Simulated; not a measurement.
The numbers below are computed, except where a source is named.
All-electron atom: Th XXXVIII in [Kr] 4d10 4f7. Code: a radial shooting solver on a logarithmic mesh with Libxc functionals. Model: scalar-relativistic Kohn-Sham, PBE, spin-polarised, spherical densities, finite nucleus; open shells are filled with parallel spins first (spin-orbit coupling, left out, can overturn this in heavy ions); Fermi nuclear charge, rms radius 5.7848 fm.

Normalised radial functions P(r) = r R(r), r in bohr:

```
   r/bohr * 4p up, o 4d down, + 4f up (the largest magnitude, 1.96, reaches the edge; | marks zero, & curves that meet)
0.0008982                             &
 0.001151                             &
 0.001463                             &
  0.00186                             &
 0.002365                             &*
 0.003006                             &*
 0.003852                             &*
 0.004897                             & *
 0.006225                             &  *
 0.007914                             &   *
  0.01006                             &    *
  0.01279                             +o     *
  0.01639                             +o       *
  0.02083                             + o       *
  0.02649                             +  o        *
  0.03367                             +    o      *
   0.0428                             |+      o*
  0.05485                             | + *       o
  0.06973                         *   |  +           o
  0.08864                 *           |     +         o
   0.1127            *                |         +   o
   0.1433                *            |      o       +
   0.1836                        o    *                    +
   0.2334           o                 |               *        +
   0.2967   o                         |                         +*
   0.3771    o                        |                     +   *
   0.4794            o                |              + *
   0.6144                     o       |      *+
    0.781                           o | *+
   0.9929                             &+
```

4p up: eigenvalue -2229.4 eV, 2 radial nodes at r = 0.0622, 0.183 bohr, <r> = 0.340 bohr, 90 % of the charge inside 0.487 bohr. 4d down: eigenvalue -1894.0 eV, 1 radial node at r = 0.167 bohr, <r> = 0.346 bohr, 90 % of the charge inside 0.506 bohr. 4f up: eigenvalue -1581.4 eV, 0 radial nodes, <r> = 0.326 bohr, 90 % of the charge inside 0.491 bohr.

Timing: the run behind this took 0.18 s of wall time on one thread (processor not recorded).
